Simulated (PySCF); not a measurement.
C3H7O, SMILES [C](C)(O)C, doublet (CAM-B3LYP/def2-SVP optimised geometry):

```
11

C     -1.466    -0.283     0.075
C      0.016    -0.372     0.000
C      0.889     0.647     0.650
O      0.466    -1.666     0.000
H     -1.846    -0.533     1.088
H     -1.815     0.731    -0.168
H     -1.930    -0.993    -0.626
H      1.930     0.580     0.289
H      0.920     0.531     1.754
H      0.533     1.666     0.438
H      1.431    -1.666     0.000
```

Calculation: unrestricted CAM-B3LYP/def2-TZVP (PySCF).

**Question.** What are the frontier orbital energies (α orbitals alone; a β orbital can be the lowest empty one) and the dipole moment?

**Answer.** HOMO-2 -11.66 eV, HOMO-1 -11.00 eV, HOMO -5.95 eV, LUMO 1.63 eV, LUMO+1 2.83 eV; dipole moment 1.46 D.

On the same geometry unrestricted PBE/def2-TZVP (PySCF 2.14.0) gives HOMO-2 -8.50 eV, HOMO-1 -7.90 eV, HOMO -3.18 eV, LUMO 0.02 eV, LUMO+1 1.21 eV; dipole moment 1.34 D.

Meta-Löwdin charges at CAM-B3LYP/def2-TZVP: C1 -0.34, C2 0.15, C3 -0.35, O4 -0.48, H5 0.10, H6 0.12, H7 0.12, H8 0.11, H9 0.10, H10 0.12, H11 0.34.
